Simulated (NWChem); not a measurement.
|  | SMILES | formula | geometry optimised at |
|---|---|---|---|
| A | C[NH][SnH3] | CH7NSn | PBE0/def2-SVP |
| B | B[SeH] | BH3Se | PBE0/def2-SVP |
| C | C[NH][GeH3] | CH7GeN | PBE0/def2-SVP |
| D | [GaH2][SeH] | GaH3Se | PBE0/def2-SVP |

Task: Rank by static isotropic polarisability, lowest first, as NWChem gives it at PBE/def2-SVPD; def2 core potentials past Kr.

Result: B (46.3 bohr³), C (57.1 bohr³), D (64.7 bohr³), A (67.8 bohr³)
